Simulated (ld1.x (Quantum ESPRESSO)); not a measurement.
**K: TM pseudisation with LDA (PZ), scalar-relativistic reference atom.**

The input file (ld1.x (Quantum ESPRESSO) 7.5):

```
&input
   title='K', zed=19., rel=1, dft='PZ', iswitch=3,
   config='[Ar] 3d-2 4s0.75 4p0.25 4f-2',
   nld=4, rlderiv=2.15, eminld=-5.0, emaxld=5.0, deld=0.02
 /
 &inputp
   pseudotype=2, tm=.true., lloc=-2, rcloc=1.40,
   nlcc=.true., new_core_ps=.true.,
   file_pseudopw='K.UPF', file_wfcaegen='ae.wfc', file_wfcncgen='nc.wfc', file_beta='beta', file_chi='chi'
 /
4
3S  1  0   2.00   0.00  1.50  1.50  0.0
3P  2  1   6.00   0.00  1.95  1.95  0.0
3D  3  2  -2.00   0.15  1.80  1.80  0.0
4F  4  3  -2.00  -0.15  1.90  1.90  0.0
 &test
   configts(1)='3s2 3p6 4s0.75 4p0.25'
 /
```

Command:

```bash
ld1.x < K.in > K.out
```

Resulting log (shortened: banner, matrices, multipoles, cross overlaps and the repeated all-electron block are left out):

```
Program LD1 v.7.5
     --------------------------- All-electron run ----------------------------

     K
     scalar relativistic calculation

     atomic number is 19.00
     dft =PZ   lsd =0 sic =0 latt =0  beta=0.20 tr2=1.0E-14
     Exchange-correlation= PZ
                           (   1   1   0   0   0   0   0)
     mesh =1165 r(mesh) = 100.03909 a.u. xmin = -7.00 dx = 0.01250
     1 Ry =  13.60569312 eV, c = 137.03599908

     n l     nl                  e(Ry)          e(Ha)          e(eV)
     1 0     1S 1( 2.00)      -258.1232      -129.0616     -3511.9448
     2 0     2S 1( 2.00)       -25.9194       -12.9597      -352.6519
     2 1     2P 1( 6.00)       -20.6106       -10.3053      -280.4218
     3 0     3S 1( 2.00)        -2.6139        -1.3070       -35.5646
     3 1     3P 1( 6.00)        -1.4125        -0.7062       -19.2178
     4 0     4S 1( 0.75)        -0.1923        -0.0961        -2.6162
     4 1     4P 1( 0.25)        -0.0744        -0.0372        -1.0126

     final scf error:  8.5E-16 reached in  26 iterations

     Etot =   -1201.083064 Ry,    -600.541532 Ha,  -16341.567590 eV

     Ekin =    1207.474084 Ry,     603.737042 Ha,   16428.521844 eV
     Encl =   -2860.984437 Ry,   -1430.492218 Ha,  -38925.676276 eV
     Eh   =     515.966880 Ry,     257.983440 Ha,    7020.087030 eV
     Exc  =     -63.539592 Ry,     -31.769796 Ha,    -864.500188 eV

     normalization and overlap integrals

     s(1S/1S) =  1.000000  <r> =   0.0812  <r2> =    0.0089  r(max) =   0.0533
     s(2S/2S) =  1.000000  <r> =   0.3890  <r2> =    0.1795  r(max) =   0.3184
     s(2P/2P) =  1.000000  <r> =   0.3512  <r2> =    0.1530  r(max) =   0.2640
     s(3S/3S) =  1.000000  <r> =   1.2703  <r2> =    1.8724  r(max) =   1.0704
     s(3P/3P) =  1.000000  <r> =   1.4367  <r2> =    2.4604  r(max) =   1.1538
     s(4S/4S) =  1.000000  <r> =   4.8760  <r2> =   27.5509  r(max) =   3.9771
     s(4P/4P) =  1.000000  <r> =   6.9661  <r2> =   56.4633  r(max) =   5.7148

     ------------------------ End of All-electron run ------------------------

     --------------------- Generating NC pseudopotential ---------------------

      Generating local potential from pseudized AE potential:
      Matching radius rcloc =   1.4000
      Enforcing V''(0)=0 (lloc=-2)

      Local pseudo, rcloc= 1.392 Estimated cut-off energy=    16.11 Ry

      Computing core charge for nlcc:

       r > 0.66 : true rho core
      Core charge pseudized with two Bessel functions
      Integrated core pseudo-charge :   6.67

      Wfc   3S  rcut= 1.500  Using Troullier-Martins method

      Wfc   3P  rcut= 1.926  Using Troullier-Martins method

      Wfc   3D  rcut= 1.787  Using Troullier-Martins method

      Wfc   4F  rcut= 1.879  Using Troullier-Martins method

     ------------------- End of pseudopotential generation -------------------

     Computing logarithmic derivative in   2.14219
     Computing logarithmic derivative in   2.14219
     Computing the partial wave expansion
     R is outside the sphere for l=    0 j= 0.00
     R is outside the sphere for l=    1 j= 0.00
     R is outside the sphere for l=    2 j= 0.00
     R is outside the sphere for l=    3 j= 0.00

     ---------------------- Testing the pseudopotential ----------------------

     K
     scalar relativistic calculation

     atomic number is 19.00   valence charge is  9.00
     dft =PZ   lsd =0 sic =0 latt =0  beta=0.20 tr2=1.0E-14
     mesh =1165 r(mesh) = 100.03909 xmin = -7.00 dx = 0.01250

     n l     nl             e AE (Ry)        e PS (Ry)    De AE-PS (Ry)
     1 0     3S   1( 2.00)       -2.61395       -2.61396        0.00001
     2 1     3P   1( 6.00)       -1.41248       -1.41249        0.00000
     2 0     4S   1( 0.75)       -0.19229       -0.19309        0.00080
     3 1     4P   1( 0.25)       -0.07443       -0.07457        0.00014

     eps = 9.2E-15  iter =  9

     Etot =   -1201.083064 Ry,    -600.541532 Ha,  -16341.567590 eV
     Etotps =   -73.442838 Ry,     -36.721419 Ha,    -999.240718 eV

     Ekin =      19.903865 Ry,       9.951933 Ha,     270.805886 eV
     Encl =    -113.377128 Ry,     -56.688564 Ha,   -1542.574415 eV
     Ehrt =      45.212108 Ry,      22.606054 Ha,     615.142062 eV
     Ecxc =     -26.172147 Ry,     -13.086074 Ha,    -356.090204 eV
     (Ecc =     -16.549672 Ry,      -8.274836 Ha,    -225.169758 eV)
     Epseu=       0.990464 Ry,       0.495232 Ha,      13.475954 eV

     ---------------------- End of pseudopotential test ----------------------
```

ld1.x takes every shell without a wave as core, so the model core holds the 4p, 4s electrons as well and exchange and correlation see them twice. This cancels in the reference configuration, but the file is broken for other ones, and its errors say nothing about a proper core correction.

Generation and configuration tests took about 1.1 s on one core of a shared server CPU.

Transferability test of the new file with ld1.x, input:

```
&input
   title='K', zed=19., rel=1, dft='PZ', iswitch=2,
   config='[Ar] 3d-2 4s0.75 4p0.25 4f-2'
 /
 &test
   file_pseudo='K.UPF', nconf=9,
   configts(1)='3s2 3p6 4s0.75 4p0.25',
   configts(2)='3s2 3p6 4s1 4p0',
   configts(3)='3s2 3p6 4s0 4p0',
   configts(4)='3s2 3p6 4s0.5 4p0',
   configts(5)='3s2 3p5 4s1 4p0',
   configts(6)='3s1 3p6 4s1 4p0',
   configts(7)='3s2 3p6 4s0 4p1',
   configts(8)='3s2 3p6 4s0.75 4p0.25', lsdts(8)=1,
   configts(9)='3s2 3p6 4s1 4p0', lsdts(9)=1
 /
```

```bash
ld1.x < K.test.in > K.test.out
```

Pseudopotential blocks of its output, shortened (energy terms left out):

```
     ---------------------- Testing the pseudopotential ----------------------

     n l     nl             e AE (Ry)        e PS (Ry)    De AE-PS (Ry)
     1 0     3S   1( 2.00)       -2.61395       -2.61396        0.00001
     2 1     3P   1( 6.00)       -1.41248       -1.41249        0.00000
     2 0     4S   1( 0.75)       -0.19229       -0.19309        0.00080
     3 1     4P   1( 0.25)       -0.07443       -0.07457        0.00014

     eps = 9.6E-15  iter =  9

     Etot =   -1201.083064 Ry,    -600.541532 Ha,  -16341.567590 eV
     Etotps =   -73.442838 Ry,     -36.721419 Ha,    -999.240718 eV

     ---------------------- End of pseudopotential test ----------------------

          ---------------------- Testing the pseudopotential ----------------------

     n l     nl             e AE (Ry)        e PS (Ry)    De AE-PS (Ry)
     1 0     3S   1( 2.00)       -2.58536       -2.58709        0.00173
     2 1     3P   1( 6.00)       -1.38432       -1.38600        0.00168
     2 0     4S   1( 1.00)       -0.17862       -0.17975        0.00113
     3 1     4P   1( 0.00)       -0.06162       -0.06443        0.00281

     eps = 4.6E-15  iter = 10

     Etot =   -1201.112382 Ry,    -600.556191 Ha,  -16341.966482 eV
     Etotps =   -73.472061 Ry,     -36.736031 Ha,    -999.638321 eV
     dEtot_ae =      -0.029318 Ry
     dEtot_ps =      -0.029223 Ry,   Delta E=      -0.000095 Ry

     ---------------------- End of pseudopotential test ----------------------

          ---------------------- Testing the pseudopotential ----------------------

     n l     nl             e AE (Ry)        e PS (Ry)    De AE-PS (Ry)
     1 0     3S   1( 2.00)       -3.03963       -3.04513        0.00550  !
     2 1     3P   1( 6.00)       -1.83531       -1.84096        0.00566  !
     2 0     4S   1( 0.00)       -0.45027       -0.51484        0.06456  !
     3 1     4P   1( 0.00)       -0.26759       -0.14789       -0.11970  !

     eps = 1.8E-15  iter =  9

     Etot =   -1200.788503 Ry,    -600.394251 Ha,  -16337.559875 eV
     Etotps =   -73.129586 Ry,     -36.564793 Ha,    -994.978700 eV
     dEtot_ae =       0.294562 Ry
     dEtot_ps =       0.313252 Ry,   Delta E=      -0.018691 Ry

     ---------------------- End of pseudopotential test ----------------------

          ---------------------- Testing the pseudopotential ----------------------

     n l     nl             e AE (Ry)        e PS (Ry)    De AE-PS (Ry)
     1 0     3S   1( 2.00)       -2.79702       -2.80108        0.00406
     2 1     3P   1( 6.00)       -1.59482       -1.59882        0.00400
     2 0     4S   1( 0.50)       -0.32557       -0.34005        0.01448  !
     3 1     4P   1( 0.00)       -0.18115       -0.19923        0.01809  !

     eps = 9.1E-15  iter =  7

     Etot =   -1200.986717 Ry,    -600.493358 Ha,  -16340.256716 eV
     Etotps =   -73.342879 Ry,     -36.671440 Ha,    -997.880705 eV
     dEtot_ae =       0.096347 Ry
     dEtot_ps =       0.099959 Ry,   Delta E=      -0.003612 Ry

     ---------------------- End of pseudopotential test ----------------------

          ---------------------- Testing the pseudopotential ----------------------

     n l     nl             e AE (Ry)        e PS (Ry)    De AE-PS (Ry)
     1 0     3S   1( 2.00)       -3.54905       -3.54977        0.00072
     2 1     3P   1( 5.00)       -2.31156       -2.31191        0.00034
     2 0     4S   1( 1.00)       -0.64670       -0.65131        0.00461
     3 1     4P   1( 0.00)       -0.43359       -0.44135        0.00776  !

     eps = 2.0E-15  iter =  9

     Etot =   -1199.277672 Ry,    -599.638836 Ha,  -16317.003975 eV
     Etotps =   -71.635450 Ry,     -35.817725 Ha,    -974.649950 eV
     dEtot_ae =       1.805392 Ry
     dEtot_ps =       1.807388 Ry,   Delta E=      -0.001996 Ry

     ---------------------- End of pseudopotential test ----------------------

          ---------------------- Testing the pseudopotential ----------------------

     n l     nl             e AE (Ry)        e PS (Ry)    De AE-PS (Ry)
     1 0     3S   1( 1.00)       -3.58866       -3.59078        0.00212
     2 1     3P   1( 6.00)       -2.34685       -2.34775        0.00090
     2 0     4S   1( 1.00)       -0.65068       -0.65551        0.00484
     3 1     4P   1( 0.00)       -0.43570       -0.44359        0.00789  !

     eps = 2.0E-15  iter =  9

     Etot =   -1198.038013 Ry,    -599.019006 Ha,  -16300.137552 eV
     Etotps =   -70.394995 Ry,     -35.197498 Ha,    -957.772701 eV
     dEtot_ae =       3.045052 Ry
     dEtot_ps =       3.047843 Ry,   Delta E=      -0.002791 Ry

     ---------------------- End of pseudopotential test ----------------------

          ---------------------- Testing the pseudopotential ----------------------

     n l     nl             e AE (Ry)        e PS (Ry)    De AE-PS (Ry)
     1 0     3S   1( 2.00)       -2.69592       -2.69080       -0.00512  !
     2 1     3P   1( 6.00)       -1.49305       -1.48805       -0.00500  !
     2 0     4S   1( 0.00)       -0.22728       -0.22889        0.00162
     3 1     4P   1( 1.00)       -0.10366       -0.10058       -0.00308

     eps = 5.5E-15  iter = 10

     Etot =   -1200.992548 Ry,    -600.496274 Ha,  -16340.336054 eV
     Etotps =   -73.350231 Ry,     -36.675116 Ha,    -997.980739 eV
     dEtot_ae =       0.090516 Ry
     dEtot_ps =       0.092607 Ry,   Delta E=      -0.002090 Ry

     ---------------------- End of pseudopotential test ----------------------

          ---------------------- Testing the pseudopotential ----------------------

     n l     nl             e AE (Ry)        e PS (Ry)    De AE-PS (Ry)
     1 0     3S   1( 1.00)       -2.60948       -2.61110        0.00163
     2 1     3P   1( 3.00)       -1.40879       -1.41029        0.00150
     2 0     4S   1( 0.75)       -0.20544       -0.20305       -0.00239
     3 1     4P   1( 0.25)       -0.08356       -0.08149       -0.00207
     1 0     3S   2( 1.00)       -2.60666       -2.60829        0.00164
     2 1     3P   2( 3.00)       -1.40443       -1.40621        0.00178
     2 0     4S   2( 0.00)       -0.15717       -0.17570        0.01852  !
     3 1     4P   2( 0.00)       -0.04608       -0.05990        0.01382  !

     eps = 7.5E-15  iter = 12

     Etot =   -1201.092236 Ry,    -600.546118 Ha,  -16341.692378 eV
     Etotps =   -73.449060 Ry,     -36.724530 Ha,    -999.325373 eV
     dEtot_ae =      -0.009172 Ry
     dEtot_ps =      -0.006222 Ry,   Delta E=      -0.002950 Ry

     ---------------------- End of pseudopotential test ----------------------

          ---------------------- Testing the pseudopotential ----------------------

     n l     nl             e AE (Ry)        e PS (Ry)    De AE-PS (Ry)
     1 0     3S   1( 1.00)       -2.58163       -2.58444        0.00282
     2 1     3P   1( 3.00)       -1.38151       -1.38415        0.00264
     2 0     4S   1( 1.00)       -0.19293       -0.19062       -0.00231
     3 1     4P   1( 0.00)       -0.07094       -0.07135        0.00041
     1 0     3S   2( 1.00)       -2.57846       -2.58133        0.00288
     2 1     3P   2( 3.00)       -1.37649       -1.37950        0.00301
     2 0     4S   2( 0.00)       -0.14253       -0.16172        0.01919  !
     3 1     4P   2( 0.00)       -0.03425       -0.04453        0.01028  !

     eps = 6.2E-15  iter = 12

     Etot =   -1201.122688 Ry,    -600.561344 Ha,  -16342.106695 eV
     Etotps =   -73.479159 Ry,     -36.739580 Ha,    -999.734894 eV
     dEtot_ae =      -0.039624 Ry
     dEtot_ps =      -0.036321 Ry,   Delta E=      -0.003302 Ry

     ---------------------- End of pseudopotential test ----------------------
```
